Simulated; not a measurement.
Cu(acnac)(C2H4) (C7H12CuNO), relaxed as a singlet with RKS r2SCAN-D4/def2-SVP, starting from the GFN2-xTB geometry. Force threshold 0.03 eV/Å.

The restricted singlet is unstable towards broken spin symmetry in Hartree–Fock (as tested in another run); at r2SCAN-D4/def2-SVP this wasn't settled. The relaxation made no stability test and no search for a lower SCF solution.

Start:

```csv
atom,x (Å),y (Å),z (Å)
Cu1,0.418,1.114,0.853
O2,1.379,0.446,-0.590
C3,0.912,-0.526,-1.258
C4,1.768,-1.009,-2.409
C5,-0.291,-1.192,-1.053
C6,-1.242,-0.938,-0.060
C7,-2.462,-1.821,-0.038
N8,-1.111,-0.001,0.844
H9,2.052,-2.047,-2.252
H10,1.214,-0.943,-3.343
H11,2.663,-0.397,-2.477
H12,-0.513,-1.998,-1.736
H13,-2.820,-2.009,-1.047
H14,-3.262,-1.369,0.546
H15,-2.205,-2.779,0.413
H16,-1.882,0.057,1.501
C17,1.454,2.564,1.582
C18,0.274,2.362,2.282
H19,2.394,2.219,1.992
H20,1.535,3.384,0.881
H21,-0.566,3.023,2.130
H22,0.292,1.859,3.238
```

| step | energy (eV) | largest force component (eV/Å) | SCF passes |
| --- | --- | --- | --- |
| 1 | -55613.2084 | 0.858 | 24 |
| 2 | -55613.3477 | 0.394 | 23 |
| 3 | -55613.3869 | 0.128 | 24 |
| 4 | -55613.3884 | 0.140 | 24 |
| 5 | -55613.3896 | 0.031 | 24 |
| 6 | -55613.3899 | 0.020 | 25 |

Force components are those of the run's own axes.

End:

```xyz
22

Cu    0.395    1.141    0.898
O     1.355    0.409   -0.596
C     0.908   -0.560   -1.295
C     1.793   -1.014   -2.437
C    -0.313   -1.231   -1.100
C    -1.263   -0.963   -0.084
C    -2.485   -1.850   -0.035
N    -1.121   -0.013    0.823
H     2.101   -2.063   -2.299
H     1.256   -0.958   -3.397
H     2.687   -0.380   -2.483
H    -0.548   -2.041   -1.794
H    -2.862   -2.066   -1.046
H    -3.294   -1.391    0.553
H    -2.230   -2.817    0.430
H    -1.906    0.028    1.471
C     1.484    2.630    1.641
C     0.301    2.470    2.368
H     2.430    2.209    2.001
H     1.572    3.402    0.867
H    -0.560    3.126    2.191
H     0.298    1.933    3.325
```

By distances, no bond broke or formed. The bond that changes most is Cu1–C18, from 1.90 to 1.98 Å (atoms count from 1).

No frequencies were taken in this run, so the end may be a saddle point.

It took 44 s on 4 threads of Arm Neoverse V1 on a shared host.
